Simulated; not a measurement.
Coulomb parameter of the 5f shell of the einsteinium ion Es3+ in the model configuration [Rn] 5f8.5 7p1.5, as a second difference U = [E(n + 0.5) + E(n - 0.5) - 2 E(n)] / (0.5)^2 with all orbitals relaxed. "Bare": the charge of the atom changes with n. "Screened": the 7p shell takes up the change at fixed total charge, which measures U(5f,5f) + U(7p,7p) - 2 U(5f,7p). Method: scalar-relativistic Kohn-Sham, PBEsol, spin-unpolarised, spherical densities, finite nucleus; Fermi nuclear charge, rms radius 5.85 fm (estimated from 0.836 A^(1/3) + 0.57 fm); computed with a radial shooting solver on a logarithmic mesh with Libxc functionals. Estimate both.

Answer. U(bare) = 16.435 eV, U(screened by 7p) = 6.502 eV, against the Slater integral F0(5f,5f) = 23.793 eV with frozen orbitals.

Timing: 5 timed runs behind this took 0.14 to 0.15 s of wall time each (median 0.14 s), on one thread (processor not recorded).
